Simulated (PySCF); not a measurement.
## How methods differ on the ionisation energy of Np(89+)

Np(89+) [He] 2s2 → Np(90+) [He] 2s1 [2s1/2^1, M_J = 1/2], as a difference of total energies. Calculation: PySCF 2.14, in an uncontracted even-tempered set (16 s from 92 bohr⁻², ratio 2.4; 13 p from 120 bohr⁻², ratio 2.4; 5 d from 370 bohr⁻², ratio 2.6; 4 f from 560 bohr⁻², ratio 2.6); the two-component X2C-1e Hamiltonian. Correlated levels: nothing frozen; the 20 highest virtual spinors dropped. "Screened" scales the spin-orbit matrix elements by Boettger's factors to mimic the two-electron term; Breit and QED terms are absent.

| method | ionisation energy (eV) |
| --- | --- |
| GMP2 (spin-free) | 33319.0 |
| GHF (screened spin-orbit) | 33315.3 |
| GMP2 (screened spin-orbit) | 33322.1 |

Question: How much does correlation contribute at GMP2 (screened spin-orbit)?

Answer: 33322.1 − (33315.3) = 6.8 eV, measured against GHF (screened spin-orbit).

For this ion Breit and QED terms and the two-electron picture change, all absent here, outweigh the correlation shift from GHF to GMP2.

For comparison: 33300 ± 300 eV (theoretical estimate listed by NIST; NIST Atomic Spectra Database, ionization energies).
